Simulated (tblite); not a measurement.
C6H7FOS.
Numbering: `[CH3:1][C:2](=[O:3])[CH2:4][S:5][C:6]1=[C:7]([F:8])[CH2:9]1` (hydrogens: H10, H11, H12 on C1; H13, H14 on C4; H15, H16 on C9)

Computed with GFN2-xTB (tblite), gas phase: L-BFGS steps from a force-field or distance-geometry start until the largest atomic force falls under 0.01 eV/Å.

Step 139: E = -771.2274 eV
```
atom  x, y, z in Å  |  force x, y, z in eV/Å
C1     -1.7180    1.0752   -0.9714    0.005   0.010  -0.005
C2     -1.5408    0.5458    0.4215   -0.003   0.024  -0.016
O3     -1.6432    1.2174    1.4118    0.014   0.002   0.016
C4     -1.2702   -0.9463    0.5341    0.002  -0.012  -0.009
S5     -0.0447   -1.5944   -0.6517   -0.001   0.002   0.004
C6      1.3294   -0.6991   -0.1506    0.006  -0.010  -0.002
C7      1.9234    0.2051    0.5707    0.014  -0.021  -0.012
F8      1.8785    1.1296    1.5109    0.001   0.000  -0.001
C9      2.8271   -0.5238   -0.3645   -0.016   0.022  -0.002
H10    -1.8238    2.1560   -0.9432   -0.016   0.000  -0.004
H11    -0.8713    0.8037   -1.5969    0.012   0.001   0.002
H12    -2.6108    0.6342   -1.4108   -0.009  -0.008  -0.004
H13    -0.9447   -1.1883    1.5464   -0.004  -0.005   0.007
H14    -2.1889   -1.4916    0.3098    0.001  -0.002   0.005
H15     3.5084   -1.2774    0.0164    0.009   0.003  -0.002
H16     3.1821   -0.0371   -1.2679   -0.015  -0.005   0.024
```

Step 140: E = -771.2277 eV
```
atom  x, y, z in Å  |  force x, y, z in eV/Å
C1     -1.7285    1.0744   -0.9742    0.007   0.020  -0.013
C2     -1.5438    0.5496    0.4194   -0.003   0.029  -0.027
O3     -1.6447    1.2236    1.4081    0.013   0.011   0.029
C4     -1.2671   -0.9405    0.5343    0.000  -0.027  -0.015
S5     -0.0437   -1.5864   -0.6547    0.001   0.004   0.002
C6      1.3327   -0.6961   -0.1518    0.010  -0.012   0.002
C7      1.9313    0.1994    0.5767    0.010  -0.019  -0.016
F8      1.8905    1.1157    1.5250    0.002   0.003  -0.002
C9      2.8316   -0.5269   -0.3638   -0.017   0.015  -0.005
H10    -1.8496    2.1535   -0.9470   -0.017   0.001  -0.004
H11    -0.8769    0.8158   -1.5987    0.012  -0.002   0.005
H12    -2.6139    0.6203   -1.4150   -0.009  -0.010  -0.002
H13    -0.9384   -1.1799    1.5461   -0.003  -0.008   0.006
H14    -2.1844   -1.4889    0.3117   -0.001  -0.005   0.013
H15     3.5073   -1.2875    0.0132    0.017   0.004  -0.007
H16     3.1901   -0.0373   -1.2645   -0.020  -0.005   0.036
```

Step 141: E = -771.2282 eV
```
atom  x, y, z in Å  |  force x, y, z in eV/Å
C1     -1.7457    1.0728   -0.9801    0.003   0.033  -0.025
C2     -1.5481    0.5574    0.4152    0.000   0.029  -0.038
O3     -1.6448    1.2359    1.4009    0.011   0.025   0.039
C4     -1.2619   -0.9298    0.5348   -0.010  -0.044  -0.016
S5     -0.0430   -1.5735   -0.6596    0.010   0.008  -0.001
C6      1.3382   -0.6933   -0.1523    0.014  -0.009   0.010
C7      1.9441    0.1869    0.5889   -0.001  -0.009  -0.017
F8      1.9108    1.0873    1.5529    0.001   0.001  -0.012
C9      2.8381   -0.5310   -0.3636   -0.010  -0.005  -0.004
H10    -1.8946    2.1489   -0.9565   -0.016  -0.005  -0.003
H11    -0.8851    0.8362   -1.6016    0.002  -0.004   0.012
H12    -2.6177    0.5944   -1.4227    0.005  -0.009   0.003
H13    -0.9276   -1.1642    1.5461   -0.001  -0.009   0.001
H14    -2.1773   -1.4833    0.3169   -0.004  -0.009   0.021
H15     3.5069   -1.3024    0.0045    0.022   0.011  -0.023
H16     3.2001   -0.0335   -1.2590   -0.026  -0.004   0.054
```

Step 142: E = -771.2289 eV
```
atom  x, y, z in Å  |  force x, y, z in eV/Å
C1     -1.7625    1.0695   -0.9891   -0.004   0.041  -0.032
C2     -1.5503    0.5682    0.4090    0.009   0.024  -0.034
O3     -1.6372    1.2545    1.3904    0.006   0.033   0.030
C4     -1.2574   -0.9167    0.5369   -0.026  -0.053  -0.008
S5     -0.0438   -1.5623   -0.6608    0.017   0.008  -0.008
C6      1.3431   -0.6939   -0.1494    0.022   0.003   0.026
C7      1.9572    0.1665    0.6084   -0.019   0.005  -0.019
F8      1.9333    1.0441    1.5940    0.001  -0.004  -0.027
C9      2.8420   -0.5315   -0.3667    0.008  -0.031   0.007
H10    -1.9453    2.1406   -0.9730   -0.012  -0.007   0.001
H11    -0.8900    0.8585   -1.6044   -0.012  -0.004   0.014
H12    -2.6163    0.5607   -1.4340    0.023  -0.006   0.007
H13    -0.9188   -1.1441    1.5484    0.004  -0.011  -0.007
H14    -2.1717   -1.4742    0.3252   -0.009  -0.012   0.027
H15     3.5088   -1.3134   -0.0159    0.024   0.020  -0.048
H16     3.2014   -0.0176   -1.2543   -0.031  -0.006   0.072
```

Question: Estimate the geometry and energy of step 143. (The exact step hangs on the optimiser's Hessian estimate; all steps are aligned on step 142, rigid shifts and turns removed.)

Answer: E = -771.2299 eV, largest force 0.090 eV/Å
```
atom  x, y, z in Å  |  force x, y, z in eV/Å
C1     -1.7688    1.0651   -0.9982   -0.005   0.034  -0.017
C2     -1.5455    0.5781    0.4034    0.022   0.020  -0.004
O3     -1.6140    1.2737    1.3800   -0.002   0.024  -0.011
C4     -1.2575   -0.9073    0.5403   -0.041  -0.045   0.012
S5     -0.0468   -1.5613   -0.6548    0.014   0.001  -0.021
C6      1.3435   -0.7003   -0.1417    0.013  -0.012   0.010
C7      1.9623    0.1450    0.6284   -0.011   0.031  -0.010
F8      1.9449    1.0008    1.6327    0.002   0.009  -0.020
C9      2.8387   -0.5253   -0.3731    0.030  -0.049   0.023
H10    -1.9798    2.1304   -0.9914   -0.009   0.014   0.007
H11    -0.8858    0.8741   -1.6048   -0.015  -0.004   0.003
H12    -2.6052    0.5301   -1.4447    0.026  -0.013   0.002
H13    -0.9198   -1.1292    1.5535    0.011  -0.013  -0.012
H14    -2.1731   -1.4638    0.3323   -0.015  -0.014   0.025
H15     3.5131   -1.3105   -0.0436    0.016   0.027  -0.071
H16     3.1865    0.0093   -1.2534   -0.034  -0.010   0.083
```

The energy changes by -0.0010 eV. The first-order estimate −F·Δx gives -0.0014 eV and the mean of the old and new forces, exact on a quadratic surface, -0.0010 eV. The step makes an angle of 85° with the force vector and moves no atom by more than 0.059 Å.

The cost below is that of the whole relaxation. On Arm Neoverse V2, one thread, no GPU, shared host with 32 logical CPUs at a one-minute load of 17, this took 0.96 s.
